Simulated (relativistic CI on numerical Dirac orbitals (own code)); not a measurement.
**Bh¹³⁺: computed level list**

Method of calculation: Dirac-Coulomb-Breit CI, orbitals from a KLI potential per configuration, QED by a radiative potential, unscaled Slater integrals (own radial code, finite nucleus).

Configuration list (outside the closed core [Xe] 4f14 5d10): 5f8.6s2.6p6, 5f9.6s2.6p5, 5f9.6s.6p6, 5f7.6s2.6p6.7s, 5f9.6p6.7s. Levels of other configurations are missing.

| No. | Configuration | Term | J | E (eV) | % | Landé g | jj configuration (%) |
| --- | --- | --- | --- | --- | --- | --- | --- |
| 1 | 5f9(6H°).6p5 | 7I | 9 | 0.0000 | 57 | 1.271 | 5f7/2^3 6p3/2^3 (74) |
| 2 | 5f9(4I°).6p5 | 5I | 8 | 1.7353 | 40 | 1.243 | 5f7/2^3 6p3/2^3 (81) |
| 3 | 5f9(6H°).6p5 | 5G | 6 | 1.7725 | 46 | 1.248 | 5f7/2^3 6p3/2^3 (78) |
| 4 | 5f9(4G°).6p5 | 5H | 7 | 1.8714 | 36 | 1.273 | 5f7/2^3 6p3/2^3 (78) |
| 5 | 5f9(4F°).6p5 | 5G | 6 | 2.4808 | 34 | 1.296 | 5f7/2^3 6p3/2^3 (74) |
| 6 | 5f9(4F°).6p5 | 5F | 5 | 2.5118 | 27 | 1.253 | 5f7/2^3 6p3/2^3 (86) |
| 7 | 5f9(4F°).6p5 | 3D | 3 | 3.4713 | 33 | 1.236 | 5f7/2^3 6p3/2^3 (84) |
| 8 | 5f9(4G°).6p5 | 5H | 7 | 3.5812 | 41 | 1.247 | 5f7/2^3 6p3/2^3 (71) |
| 9 | 5f9(6H°).6p5 | 7I | 8 | 3.6827 | 64 | 1.257 | 5f5/2^5 5f7/2^4 6p3/2^3 (80) |
| 10 | 5f9(4F°).6p5 | 3F | 4 | 3.7562 | 22 | 1.241 | 5f7/2^3 6p3/2^3 (79) |
| 11 | 5f9(2P°).6p5 | 3P | 2 | 3.9518 | 19 | 1.367 | 5f7/2^3 6p3/2^3 (88) |
| 12 | 5f9(4G°).6p5 | 5F | 5 | 3.9756 | 26 | 1.333 | 5f7/2^3 6p3/2^3 (65) |
| 13 | 5f9(4G°).6p5 | 5G | 6 | 4.2182 | 41 | 1.263 | 5f7/2^3 6p3/2^3 (77) |
| 14 | 5f9(4G°).6p5 | 3F | 4 | 4.3578 | 30 | 1.244 | 5f7/2^3 6p3/2^3 (73) |
| 15 | 5f9(4D°).6p5 | 3D | 1 | 4.4267 | 28 | 1.189 | 5f7/2^3 6p3/2^3 (86) |
| 16 | 5f9(2P°).6p5 | 3D | 3 | 4.4775 | 20 | 1.281 | 5f7/2^3 6p3/2^3 (77) |
| 17 | 5f9(6F°).6p5 | 7G | 7 | 4.9256 | 40 | 1.266 | 5f5/2^5 5f7/2^4 6p3/2^3 (73) |
| 18 | 5f9(6H°).6p5 | 7I | 9 | 4.9611 | 27 | 1.156 | 5f5/2^5 5f7/2^4 6p3/2^3 (67) |
| 19 | 5f9(6H°).6p5 | 7G | 6 | 5.1134 | 22 | 1.274 | 5f5/2^5 5f7/2^4 6p3/2^3 (81) |
| 20 | 5f9(2D°).6p5 | 3F | 4 | 5.1466 | 17 | 1.345 | 5f7/2^3 6p3/2^3 (54) |
| 21 | 5f9(6H°).6p5 | 5G | 5 | 5.1501 | 41 | 1.246 | 5f5/2^5 5f7/2^4 6p3/2^3 (82) |
| 22 | 5f9(6F°).6p5 | 5F | 5 | 5.3167 | 24 | 1.300 | 5f5/2^5 5f7/2^4 6p3/2^3 (52) |
| 23 | 5f9(6H°).6p5 | 7H | 7 | 5.4130 | 40 | 1.255 | 5f5/2^5 5f7/2^4 6p3/2^3 (78) |
| 24 | 5f9(2F°).6p5 | 3D | 1 | 5.4525 | 22 | 0.753 | 5f7/2^3 6p3/2^3 (67) |
| 25 | 5f9(4G°).6p5 | 5F | 2 | 5.6170 | 24 | 1.053 | 5f7/2^3 6p3/2^3 (52) |
| 26 | 5f9(6F°).6p5 | 7F | 6 | 5.7562 | 19 | 1.231 | 5f5/2^5 5f7/2^4 6p3/2^3 (76) |
| 27 | 5f9(4K°).6p5 | 5L | 10 | 6.0003 | 55 | 1.152 | 5f5/2^5 5f7/2^4 6p3/2^3 (95) |
| 28 | 5f9(4G°).6p5 | 5G | 4 | 6.0393 | 29 | 1.145 | 5f5/2^5 5f7/2^4 6p3/2^3 (82) |
| 29 | 5f9(4M°).6p5 | 5M | 11 | 6.0454 | 57 | 1.136 | 5f5/2^5 5f7/2^4 6p3/2^3 (93) |
| 30 | 5f9(4G°).6p5 | 5H | 5 | 6.1145 | 16 | 1.139 | 5f5/2^5 5f7/2^4 6p3/2^3 (63) |

Energies count from the lowest computed level. Percentages are summed over parent terms; the parents shown are those of the largest component, closed shells are left out there. Filled j subshells are mostly left out of the jj labels.

The mean weight of the leading LS term, summed over parents, in these 30 levels is 33 %, and that of the leading jj configuration (from the same eigenvectors) 75 %, so jj coupling describes them better and the LS labels are nominal.

At this charge energies of transitions that change n are usually good to better than 1 %, and those within a shell (Δn = 0) to a few per cent. Terms inside the open d or f shell come out 10 to 20 % too wide with unscaled integrals. Levels and lines within the n = 5 or 6 shells can be off by up to 10 % or somewhat more, and those that change n by about 2 %, since core polarisation is missing. The computed lowest level isn't the tabulated ground level, which NIST ASD gives as 5f8 7F6.

LS names give the leading component of a level, which can be under half, so a name can repeat, a term be missing and a line seem to break the LS rules.

The run behind this took 1.3 s of wall time on one thread (processor not recorded).
